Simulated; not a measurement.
Input (PBE/def2-TZVPD):

Input:
```yaml
crystal:
  periodic: [false, false, false]
  atoms:
    - {symbol: Bi, position_ang: [-0.00000000, -0.00000000, -1.09176399]}
    - {symbol: I, position_ang: [0.00000000, 0.00000000, 1.70974360]}
basis:
  gaussian:
    orbitals: def2-TZVPD
hamiltonian:
  xc: {name: PBE}
total_charge: -1
magnetization: {spin_polarized: true, initial_magnetization: 1}
```

End of the output:

```
integrals: 0.04 GiB planned
787 factors; their error is unknown
mean field: 0.38 GiB planned
mean field evaluation 1: about -13941.5080 eV, gradient 2.1e1 eV
mean field evaluation 2: about -13934.4762 eV, gradient 4.3e1 eV
mean field evaluation 4: about -13944.2319 eV, gradient 3.9e0 eV
mean field evaluation 8: about -13944.3307 eV, gradient 4.1e-1 eV
mean field evaluation 16: about -13944.3229 eV, gradient 3.4e-4 eV
mean field evaluation 32: about -13944.1806 eV, gradient 4.2e0 eV
mean field evaluation 64: about -13943.4665 eV, gradient 7.4e-1 eV
mean field evaluation 96: about -13944.2123 eV, gradient 7.9e-1 eV
mean field -13944.32293610 eV, -512.4444161001 hartree, gradient 2.9e-5 eV, S^2 0.752219; 12 other end points of the search recorded, 0 dependent functions left out
reference -13944.32297624 eV, -512.4444175751 hartree; 25, 24 occupied and 90, 91 virtual orbitals, 787 factors
Total energy: -13944.32297624 eV, -512.4444175751 hartree
```
